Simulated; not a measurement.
`C[SiH2]C(F)Cl` + `CO[SiH](O)F` → `CO[SiH](F)OC` + `FC([SiH3])Cl`  (substitution at a C–Si bond)

Isolated molecules relaxed with PBE0-D4/def2-TZVP; ΔE leaves out vibrations. CBS: MP2 limit from def2 TZ/QZ plus the TZ coupled-cluster correction, frozen cores. DFT in def2-TZVPP. B3LYP here is the variant with VWN-RPA as its local correlation; programs differ in this. Each species was taken in one conformer, which may not be the lowest.

CCSD(T)/CBS gives +25.3 kcal/mol.

Q: Another level gave +25.0 kcal/mol. Which?
A. HF/def2-TZVPP
B. B3LYP/def2-TZVPP
C. B2PLYP/def2-TZVPP
D. ωB97M-V/def2-TZVPP

A: D. ωB97M-V 25.0, B2PLYP 23.9, B3LYP 22.8, HF/def2-TZVPP 20.9 kcal/mol.

Largest T1 diagnostic among the species: 0.011.

In def2-TZVPP, CCSD(T) changes the Hartree–Fock value by +3.6 kcal/mol (the triples alone add +0.3 kcal/mol) and MP2 changes it by +5.4 kcal/mol.

CCSD(T)/CBS has its own doubt, a few kJ/mol and more with outer-core shells, so smaller differences from it don't rank the levels.

Wall-clock times of runs on species here: PBE0-D4/def2-TZVP vibrational analysis (2 runs), 90 s to 1.8 min each. They ran on 2 to 4 threads of AMD EPYC 7B13 (where recorded). Some shared hosts; development build.
